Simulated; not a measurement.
Results of a calculation; reference values are marked as such.
Ionisation of Es, [Rn] 5f11 7s2, to Es+, [Rn] 5f11 7s1, under several functionals. Scalar-relativistic Kohn-Sham, spin-unpolarised, spherical densities, point nucleus; a radial shooting solver on a logarithmic mesh with Libxc functionals.

[
 {"functional": "PW91", "E(Es) (hartree)": "-33833.5479", "Exc (hartree)": "-543.0294", "IE (eV)": "6.705", "-e(HOMO) (eV)": "4.054", "<r> HOMO (bohr)": "3.884", "IE error (eV)": "+0.337"},
 {"functional": "OLYP", "E(Es) (hartree)": "-33841.6280", "Exc (hartree)": "-551.5012", "IE (eV)": "6.267", "-e(HOMO) (eV)": "3.648", "<r> HOMO (bohr)": "3.967", "IE error (eV)": "-0.101"},
 {"functional": "exchange-only B88", "E(Es) (hartree)": "-33826.9507", "Exc (hartree)": "-536.3487", "IE (eV)": "6.072", "-e(HOMO) (eV)": "3.412", "<r> HOMO (bohr)": "3.975", "IE error (eV)": "-0.296"},
 {"functional": "LDA (Slater exchange, VWN5 correlation)", "E(Es) (hartree)": "-33814.6773", "Exc (hartree)": "-524.3921", "IE (eV)": "6.929", "-e(HOMO) (eV)": "4.214", "<r> HOMO (bohr)": "3.840", "IE error (eV)": "+0.560"},
 {"functional": "XLYP", "E(Es) (hartree)": "-33833.9504", "Exc (hartree)": "-543.3805", "IE (eV)": "6.682", "-e(HOMO) (eV)": "3.951", "<r> HOMO (bohr)": "3.890", "IE error (eV)": "+0.314"},
 {"functional": "AM05", "E(Es) (hartree)": "-33815.5881", "Exc (hartree)": "-525.3152", "IE (eV)": "6.628", "-e(HOMO) (eV)": "3.972", "<r> HOMO (bohr)": "3.880", "IE error (eV)": "+0.260"}
]

NIST Atomic Spectra Database: 6.368 eV (measured). Closest: OLYP. The Delta-SCF values span 0.86 eV, the total energies 26.95 hartree. The highest occupied level is 7s. Spin polarisation and multiplet splitting are left out, so open shells lie too high by an amount that depends on their filling. Spin-orbit splitting is averaged out at the scalar-relativistic level.

Beside tabulated values, note that spin-unpolarised runs miss the spin-polarisation part of the exchange energy of open shells, and scalar-relativistic runs lack spin-orbit coupling.

Cost: 12 timed runs behind this took 0.21 to 0.23 s of wall time each (median 0.22 s), on one thread (processor not recorded).
